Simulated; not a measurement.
# Which is lower?

Two isomers of C₂H₃OSi (charge +1), singlet, relaxed at PBE0-D4/def2-TZVP (vibrations not checked).

A:

```xyz
7
angstrom
O -0.7526 1.6870 0.9951
C -0.5053 0.7271 0.2360
C -0.3501 -0.1892 -0.5618
Si -0.1497 -1.4663 -1.6885
H -0.1080 1.8220 1.7140
H -1.1333 -1.6528 -2.7646
H 1.0033 -2.3709 -1.5766
```

B:

Si1  (1.065, -1.910, 1.241)
C2  (0.244, -0.532, 0.286)
C3  (-0.217, 0.718, -0.270)
O4  (-0.129, -1.694, -0.079)
H5  (-0.949, 0.585, -1.067)
H6  (-0.621, 1.327, 0.551)
H7  (0.660, 1.280, -0.618)
(Å)

Basis: def2-TZVPP; cores frozen in the correlated methods. B3LYP uses VWN-RPA correlation.

Q: Which structure is lower at CCSD(T), and by how much? (Judge from chemistry; the value comes from the calculation.)

A: By the calculation: B, by 1.317 eV (electronic energy, against the other). By their contacts, A is C₂H₃OSi ([OH][C][C][SiH2]), total charge +1 and B is C₂H₃OSi ([CH3][C]1[O][Si]1), total charge +1.

All methods give the same order:

```csv
method,E(B) − E(A) (eV)
PBE-D4,-1.229
r2SCAN-D4,-1.108
PBE0-D4,-1.278
B3LYP-D4,-1.180
wB97M-V,-1.488
HF,-1.165
MP2,-1.157
CCSD,-1.355
CCSD(T),-1.317
```

No T1 diagnostic of these runs exceeds 0.018.

Labels in which every atom is bracketed show which atoms are joined, not bond orders.

Run times: 12 timed runs behind this (inputs of 7 atoms) needed 1.6 to 38 s of wall time each (median 3.3 s), on 2 threads of Arm Neoverse V1. Among them: PBE-D4/def2-TZVPP (2 runs), 1.6 to 2.1 s each; CCSD(T)/def2-TZVPP (2 runs), 32 to 38 s each. Each time covers all that its run computed. The hosts were shared, so the times are rough. The program was a development build.
